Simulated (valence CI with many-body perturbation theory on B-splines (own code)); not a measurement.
## Cn⁷⁹⁺: electric-dipole lines

Method: valence CI with perturbative core correlation (CI+MBPT): five valence electrons over a frozen Dirac-Fock core [Ar] 3d10, radial functions for each j: 9 s, 9 p, 8 d, 6 f, 3 g, 1 h, with the one-electron correlation potential Σ1, the two-electron term Σ2, the three-electron term Σ3, Breit, model QED; selected CI, second order for the rest (own B-spline code, finite nucleus).

No measured spectrum was set against this ion. As an estimate, large intervals hold to a few tenths of a per cent, small ones and those within an open d or f shell to about a per cent. Among the levels kept, up to 610 cm⁻¹ of a level comes from second order outside the variational space, and about a tenth of that is noise between levels of different J, which matters for small intervals. The start configuration was taken from a lighter ion of the sequence.

Lines 201 to 249 of 249 in falling wavelength, among levels below 1784.8 eV, chosen from the strongest by gf and those to the six lowest levels. Wavelengths and rates use the calculated energies. Electric multipoles are in the length gauge, E1 and E2 with the static RPA response of the core. Weak lines are less certain than strong ones. Lines between different terms over intervals too small for the method are left out, as are lines whose strength nearly cancels. Where a level lies close to another of its J and parity, the split of strength between their lines is uncertain. The highest levels of a list are the least certain.

Levels are named by their leading jj configuration (3d3/2^4 stands for four electrons in 3d with j = 3/2), which in mixed levels can hold well under half, so a name can repeat and another be missing. Letters in brackets count levels of one name in rising energy.

| λ vac (nm) | Upper | Lower | A (s⁻¹) | S (a.u.) |
| --- | --- | --- | --- | --- |
| 1.050 | (4s 4p1/2^2 4p3/2^2) J=3/2 | (4s^2 4p1/2^2 4p3/2) J=3/2 | 2.53e+13 | 5.79e-02 |
| 1.049 | (4s 4p1/2^2 4p3/2 4d3/2) J=5/2 [b] | (4s^2 4p1/2^2 4d3/2) J=3/2 | 2.71e+13 | 9.28e-02 |
| 1.049 | (4s 4p1/2^2 4p3/2 4d5/2) J=3/2 [b] | (4s^2 4p1/2^2 4d5/2) J=5/2 | 1.60e+13 | 3.64e-02 |
| 1.048 | (4s 4p1/2^2 4p3/2 4d3/2) J=1/2 [b] | (4s^2 4p1/2^2 4d3/2) J=3/2 | 2.21e+13 | 2.51e-02 |
| 1.045 | (4s 4p1/2^2 4p3/2 4d5/2) J=5/2 [b] | (4s^2 4p1/2^2 4d5/2) J=5/2 | 1.40e+13 | 4.72e-02 |
| 1.008 | (4s^2 4p1/2 4d3/2 4d5/2) J=7/2 [a] | (4s^2 4p1/2^2 4d5/2) J=5/2 | 1.54e+10 | 6.21e-05 |
| 1.005 | (4s^2 4p1/2 4d3/2 4d5/2) J=5/2 [a] | (4s^2 4p1/2^2 4d5/2) J=5/2 | 1.19e+12 | 3.57e-03 |
| 1.004 | (4s^2 4p1/2 4p3/2 4d3/2) J=5/2 [a] | (4s^2 4p1/2^2 4p3/2) J=3/2 | 8.88e+09 | 2.66e-05 |
| 1.003 | (4s^2 4p1/2 4p3/2 4d3/2) J=3/2 [a] | (4s^2 4p1/2^2 4p3/2) J=3/2 | 2.22e+12 | 4.42e-03 |
| 1.003 | (4s^2 4p1/2 4p3/2 4d3/2) J=1/2 [a] | (4s^2 4p1/2^2 4p3/2) J=3/2 | 1.40e+09 | 1.40e-06 |
| 1.001 | (4s^2 4p1/2 4d3/2 4d5/2) J=3/2 [a] | (4s^2 4p1/2^2 4d5/2) J=5/2 | 5.33e+11 | 1.05e-03 |
| 0.9986 | (4s^2 4p1/2 4d3/2^2) J=5/2 | (4s^2 4p1/2^2 4d3/2) J=3/2 | 1.83e+13 | 5.39e-02 |
| 0.9867 | (4s^2 4p1/2 4p3/2 4f5/2) J=7/2 [a] | (4s^2 4p1/2^2 4d5/2) J=5/2 | 3.45e+11 | 1.31e-03 |
| 0.9866 | (4s^2 4p1/2 4p3/2 4f5/2) J=5/2 [a] | (4s^2 4p1/2^2 4d5/2) J=5/2 | 3.04e+11 | 8.64e-04 |
| 0.9848 | (4s^2 4p1/2 4p3/2 4f5/2) J=7/2 [b] | (4s^2 4p1/2^2 4d5/2) J=5/2 | 2.95e+13 | 1.11e-01 |
| 0.9847 | (4s^2 4p1/2 4p3/2 4f5/2) J=3/2 [a] | (4s^2 4p1/2^2 4d5/2) J=5/2 | 3.86e+11 | 7.27e-04 |
| 0.9828 | (4s^2 4p1/2 4p3/2 4f5/2) J=5/2 [b] | (4s^2 4p1/2^2 4d5/2) J=5/2 | 2.20e+13 | 6.17e-02 |
| 0.9753 | (4s^2 4p1/2 4p3/2 4d3/2) J=5/2 [b] | (4s^2 4p1/2^2 4p3/2) J=3/2 | 4.58e+13 | 1.26e-01 |
| 0.9741 | (4s^2 4p1/2 4p3/2 4f5/2) J=3/2 [b] | (4s^2 4p1/2^2 4d5/2) J=5/2 | 1.44e+13 | 2.62e-02 |
| 0.9722 | (4s^2 4p1/2 4d3/2^2) J=1/2 | (4s^2 4p1/2^2 4d3/2) J=3/2 | 4.45e+13 | 4.03e-02 |
| 0.9719 | (4s^2 4p1/2 4p3/2 4d3/2) J=3/2 [b] | (4s^2 4p1/2^2 4p3/2) J=3/2 | 6.84e+13 | 1.24e-01 |
| 0.9709 | (4s^2 4p1/2 4p3/2 4d3/2) J=1/2 [b] | (4s^2 4p1/2^2 4p3/2) J=3/2 | 5.35e+13 | 4.83e-02 |
| 0.9699 | (4s^2 4p1/2 4d3/2 4d5/2) J=5/2 [b] | (4s^2 4p1/2^2 4d5/2) J=5/2 | 3.61e+13 | 9.76e-02 |
| 0.9686 | (4s^2 4p1/2 4d3/2 4d5/2) J=3/2 [b] | (4s^2 4p1/2^2 4d5/2) J=5/2 | 4.44e+13 | 7.96e-02 |
| 0.9661 | (4s^2 4p1/2 4d3/2^2) J=3/2 | (4s^2 4p1/2^2 4d3/2) J=3/2 | 8.38e+13 | 1.49e-01 |
| 0.9618 | (4s^2 4p1/2 4d3/2 4d5/2) J=7/2 [b] | (4s^2 4p1/2^2 4d5/2) J=5/2 | 2.54e+13 | 8.93e-02 |
| 0.9303 | (4s 4p1/2^2 4p3/2 4d5/2) J=5/2 [a] | (4s^2 4p1/2^2 4d3/2) J=3/2 | 9.04e+06 | 2.16e-08 |
| 0.9226 | (4s 4p1/2^2 4p3/2 4d5/2) J=3/2 [a] | (4s^2 4p1/2^2 4d3/2) J=3/2 | 5.54e+11 | 8.59e-04 |
| 0.9100 | (4s 4p1/2^2 4p3/2 4d5/2) J=1/2 | (4s^2 4p1/2^2 4d3/2) J=3/2 | 6.85e+10 | 5.09e-05 |
| 0.9077 | (4s 4p1/2^2 4p3/2 4d5/2) J=3/2 [b] | (4s^2 4p1/2^2 4d3/2) J=3/2 | 4.09e+09 | 6.04e-06 |
| 0.9048 | (4s 4p1/2^2 4p3/2 4d5/2) J=5/2 [b] | (4s^2 4p1/2^2 4d3/2) J=3/2 | 7.07e+09 | 1.55e-05 |
| 0.8748 | (4s^2 4p1/2 4d3/2 4d5/2) J=5/2 [a] | (4s^2 4p1/2^2 4d3/2) J=3/2 | 2.19e+09 | 4.34e-06 |
| 0.8746 | (4s^2 4p1/2 4p3/2 4d5/2) J=3/2 [a] | (4s^2 4p1/2^2 4p3/2) J=3/2 | 4.81e+10 | 6.35e-05 |
| 0.8725 | (4s^2 4p1/2 4p3/2 4d5/2) J=5/2 [a] | (4s^2 4p1/2^2 4p3/2) J=3/2 | 5.12e+10 | 1.01e-04 |
| 0.8712 | (4s^2 4p1/2 4d3/2 4d5/2) J=3/2 [a] | (4s^2 4p1/2^2 4d3/2) J=3/2 | 4.17e+10 | 5.44e-05 |
| 0.8694 | (4s^2 4p1/2 4d3/2 4d5/2) J=1/2 | (4s^2 4p1/2^2 4d3/2) J=3/2 | 7.90e+06 | 5.13e-09 |
| 0.8632 | (4s^2 4p1/2 4p3/2 4d5/2) J=5/2 [b] | (4s^2 4p1/2^2 4p3/2) J=3/2 | 5.77e+09 | 1.10e-05 |
| 0.8606 | (4s^2 4p1/2 4p3/2 4f5/2) J=5/2 [a] | (4s^2 4p1/2^2 4d3/2) J=3/2 | 5.55e+08 | 1.05e-06 |
| 0.8592 | (4s^2 4p1/2 4p3/2 4f5/2) J=3/2 [a] | (4s^2 4p1/2^2 4d3/2) J=3/2 | 3.56e+09 | 4.46e-06 |
| 0.8582 | (4s^2 4p1/2 4p3/2 4d5/2) J=3/2 [b] | (4s^2 4p1/2^2 4p3/2) J=3/2 | 1.01e+11 | 1.26e-04 |
| 0.8577 | (4s^2 4p1/2 4p3/2 4f5/2) J=5/2 [b] | (4s^2 4p1/2^2 4d3/2) J=3/2 | 1.84e+10 | 3.43e-05 |
| 0.8572 | (4s^2 4p1/2 4p3/2 4d5/2) J=1/2 | (4s^2 4p1/2^2 4p3/2) J=3/2 | 1.50e+11 | 9.33e-05 |
| 0.8510 | (4s^2 4p1/2 4p3/2 4f5/2) J=3/2 [b] | (4s^2 4p1/2^2 4d3/2) J=3/2 | 1.85e+09 | 2.25e-06 |
| 0.8478 | (4s^2 4p1/2 4d3/2 4d5/2) J=5/2 [b] | (4s^2 4p1/2^2 4d3/2) J=3/2 | 3.61e+09 | 6.51e-06 |
| 0.8476 | (4s^2 4p1/2 4p3/2 4f5/2) J=1/2 | (4s^2 4p1/2^2 4d3/2) J=3/2 | 2.17e+10 | 1.30e-05 |
| 0.8468 | (4s^2 4p1/2 4d3/2 4d5/2) J=3/2 [b] | (4s^2 4p1/2^2 4d3/2) J=3/2 | 1.38e+10 | 1.65e-05 |
| 0.7090 | (4s 4p1/2^2 4d3/2^2) J=3/2 | (4s^2 4p1/2^2 4p3/2) J=3/2 | 9.34e+07 | 6.58e-08 |
| 0.7050 | (4s 4p1/2^2 4d3/2^2) J=5/2 | (4s^2 4p1/2^2 4p3/2) J=3/2 | 2.39e+10 | 2.48e-05 |
| 0.6997 | (4s 4p1/2^2 4d3/2^2) J=1/2 | (4s^2 4p1/2^2 4p3/2) J=3/2 | 7.00e+09 | 2.37e-06 |

Time and hardware: the calculation behind this took 5.6 min of wall time on one thread of AMD EPYC 7R43 (Zen 3). The host was shared with other jobs.
